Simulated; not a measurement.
Results of a calculation; reference values are marked as such.
Species: Mt. Configuration: [Rn] 5f14 6d7.75 7s1.25 (fractional occupations, a model configuration).

Level of theory: Dirac Kohn-Sham, PBE, spin-unpolarised, spherical densities, finite nucleus; open shells are shared between the two j in proportion to 2j + 1; Fermi nuclear charge, rms radius 6.02 fm (estimated from 0.836 A^(1/3) + 0.57 fm) (a radial shooting solver on a logarithmic mesh with Libxc functionals).

Energy parts (eV):
total: -1195946.18
kinetic: 1656975.14
electron-nucleus: -3265758.48
Hartree: 430934.88
exchange-correlation: -18097.71

Orbitals (lengths in bohr, moments of r in powers of bohr; <r^-3> diverges for s and p1/2):
orbital,occ.,eigenvalue (eV),<r>,<r^-3>,<r^4>,small-component weight
1s1/2,2,-177780.8,0.01035,-,7.436e-08,1.92e-01
2s1/2,2,-35635.38,0.04245,-,9.092e-06,4.71e-02
2p1/2,2,-34681.66,0.03319,-,4.808e-06,4.76e-02
2p3/2,4,-25385.71,0.04605,66680,0.00001328,3.67e-02
3s1/2,2,-9465.892,0.1121,-,0.0003261,1.65e-02
3p1/2,2,-9001.368,0.1038,-,0.0002646,1.66e-02
3p3/2,4,-6768.393,0.1267,17880,0.0005503,1.33e-02
3d3/2,4,-6037.631,0.1082,3234,0.0003331,1.32e-02
3d5/2,6,-5642.843,0.1145,2204,0.0004025,1.25e-02
4s1/2,2,-2653.945,0.2407,-,0.006167,6.37e-03
4p1/2,2,-2428.536,0.2364,-,0.005975,6.29e-03
4p3/2,4,-1799.655,0.2786,5171,0.01125,5.04e-03
4d3/2,4,-1447.355,0.2703,909.9,0.01078,4.81e-03
4d5/2,6,-1342.815,0.2818,598.5,0.01260,4.55e-03
4f5/2,6,-879.6485,0.2615,161.2,0.01059,4.20e-03
4f7/2,8,-849.2595,0.2669,146.8,0.01139,4.09e-03
5s1/2,2,-662.8572,0.4794,-,0.09201,2.36e-03
5p1/2,2,-563.8491,0.4885,-,0.1016,2.26e-03
5p3/2,4,-388.2616,0.5731,1435,0.1919,1.75e-03
5d3/2,4,-243.7280,0.6109,225.2,0.2637,1.51e-03
5d5/2,6,-218.4828,0.6371,144.8,0.3124,1.41e-03
5f5/2,6,-50.9262,0.7682,27.09,0.8355,9.68e-04
5f7/2,8,-46.0148,0.7878,24.12,0.9346,9.26e-04
6s1/2,2,-109.9537,1.003,-,1.782,6.59e-04
6p1/2,2,-76.1178,1.082,-,2.506,5.65e-04
6p3/2,4,-42.8093,1.332,250.5,5.927,3.74e-04
6d3/2,3.1,-6.6614,1.915,20.40,36.18,1.81e-04
6d5/2,4.65,-4.5286,2.115,11.54,58.87,1.49e-04
7s1/2,1.25,-7.7788,2.730,-,115.6,8.35e-05

The highest occupied level is 6d5/2 at -4.529 eV. The electron density at the nucleus is 2.675e+07 e/bohr^3. Summed over all electrons, <r^2> = 81.77 bohr^2, which gives a Langevin (diamagnetic) susceptibility term of -64.8 x 10^-6 cm^3/mol. The density falls to 0.001 e/bohr^3 at r = 4.54 bohr.

The calculation behind this took 0.28 s (wall time) on one thread (processor not recorded).
